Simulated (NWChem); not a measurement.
System: BPH₆; SMILES of its parts B.P

Here is an NWChem input.

```
start job
memory heap 200 mb stack 900 mb global 1100 mb
geometry units angstroms noautosym nocenter noautoz
  B      0.000000     0.000000    -1.363729
  H      0.762684     0.907148    -1.654109
  H      0.404271    -1.114077    -1.654109
  H     -1.166955     0.206929    -1.654109
  P      0.000000     0.000000     0.557940
  H      1.230544    -0.218160     1.225484
  H     -0.804204    -0.956603     1.225484
  H     -0.426340     1.174762     1.225484
end
basis spherical
  B library 6-31+g*
  H library 6-31+g*
  P library 6-31+g*
end
dft
  xc pbe0
  iterations 150
end
property
  response 1 0.0428
end
task dft property
```

NWChem printed, in part:

```
             Northwest Computational Chemistry Package (NWChem) 7.3.0
             --------------------------------------------------------

                             Geometry "geometry" -> ""
                             -------------------------

 Output coordinates in angstroms (scale by  1.889725989 to convert to a.u.)

  No.       Tag          Charge          X              Y              Z
 ---- ---------------- ---------- -------------- -------------- --------------
    1 B                    5.0000     0.00000000     0.00000000    -1.36372900
    2 H                    1.0000     0.76268400     0.90714800    -1.65410900
    3 H                    1.0000     0.40427100    -1.11407700    -1.65410900
    4 H                    1.0000    -1.16695500     0.20692900    -1.65410900
    5 P                   15.0000     0.00000000     0.00000000     0.55794000
    6 H                    1.0000     1.23054400    -0.21816000     1.22548400
    7 H                    1.0000    -0.80420400    -0.95660300     1.22548400
    8 H                    1.0000    -0.42634000     1.17476200     1.22548400

 Effective nuclear repulsion energy (a.u.)      59.1582682980

                              NWChem Property Module
                              ----------------------

                                 NWChem DFT Module
                                 -----------------

 Summary of "ao basis" -> "ao basis" (spherical)
 ------------------------------------------------------------------------------
       Tag                 Description            Shells   Functions and Types
 ---------------- ------------------------------  ------  ---------------------
 B                          6-31+g*                  8       18   4s3p1d
 H                          6-31+g*                  2        2   2s
 P                          6-31+g*                 10       22   5s4p1d

            General Information
            -------------------
          SCF calculation type: DFT
          Wavefunction type:  closed shell.
          No. of atoms     :     8
          No. of electrons :    26
           Alpha electrons :    13
            Beta electrons :    13
          Charge           :     0
          Spin multiplicity:     1
          Use of symmetry is: off; symmetry adaption is: off
          Maximum number of iterations: 150
          AO basis - number of functions:    52
                     number of shells:    30
          Convergence on energy requested:  1.00D-06
          Convergence on density requested:  1.00D-05
          Convergence on gradient requested:  5.00D-04

              XC Information
              --------------
                         PBE0 Method XC Functional
                     Hartree-Fock (Exact) Exchange  0.250
          PerdewBurkeErnzerhof Exchange Functional  0.750
            Perdew 1991 LDA Correlation Functional  1.000 local
           PerdewBurkeErnz. Correlation Functional  1.000 non-local

             Grid Information
             ----------------
          Grid used for XC integration:  medium
          Radial quadrature: Mura-Knowles
          Angular quadrature: Lebedev.
          Tag              B.-S. Rad. Rad. Pts. Rad. Cut. Ang. Pts.
          ---              ---------- --------- --------- ---------
          B                   0.85       49          12.0       434
          H                   0.35       45          11.0       434
          P                   1.00       88          12.0       590
          Grid pruning is: on
          Number of quadrature shells:   407
          Spatial weights used:  Erf1

      Superposition of Atomic Density Guess
      -------------------------------------

 Sum of atomic energies:        -368.15021517

      Non-variational initial energy
      ------------------------------

 Total energy =    -369.087939
 1-e energy   =    -623.740205
 2-e energy   =     195.493998
 HOMO         =      -0.381820
 LUMO         =       0.041283

   convergence    iter        energy       DeltaE   RMS-Dens  Diis-err
 ---------------- ----- ----------------- --------- --------- ---------
 d= 0,ls=0.0,diis     1   -369.5428354463 -4.29D+02  1.62D-02  2.09D-01
 d= 0,ls=0.0,diis     2   -369.5671151266 -2.43D-02  8.15D-03  7.33D-02
 d= 0,ls=0.0,diis     3   -369.5812166924 -1.41D-02  1.45D-03  7.20D-03
 d= 0,ls=0.0,diis     4   -369.5824325662 -1.22D-03  2.48D-04  1.39D-04
 d= 0,ls=0.0,diis     5   -369.5824559420 -2.34D-05  8.65D-05  1.32D-05
  Resetting Diis
 d= 0,ls=0.0,diis     6   -369.5824582425 -2.30D-06  2.01D-05  5.68D-07
 d= 0,ls=0.0,diis     7   -369.5824583489 -1.06D-07  8.28D-07  4.44D-10

         Total DFT energy =     -369.582458348871
      One electron energy =     -625.395875429749
           Coulomb energy =      225.990914667073
    Exchange-Corr. energy =      -29.335765884224
 Nuclear repulsion energy =       59.158268298029

 Numeric. integr. density =       25.999998823476

                       DFT Final Molecular Orbital Analysis
                       ------------------------------------

[...]

 DFT Linear Response polarizability / au
 Frequency  =       0.0428000 / au
 Wavelength =    1064.5643224 / nm
              X              Y              Z
 -----------------------------------------------
 X      38.4053606      0.0000125     -0.0000103
 Y       0.0000125     38.4053823     -0.0000032
 Z      -0.0000103     -0.0000032     53.3336279
 -----------------------------------------------
 Eigenvalues =      38.4053549     38.4053880     53.3336279
 Isotropic   =      43.3814569
 Anisotropic =      14.9282564
 -----------------------------------------------

 Magnetic Dipole Response Matrix (nonzero elements):
```

Level: PBE0/6-31+G* (spherical d). Structure relaxed at the PBE0/def2-SVP level.
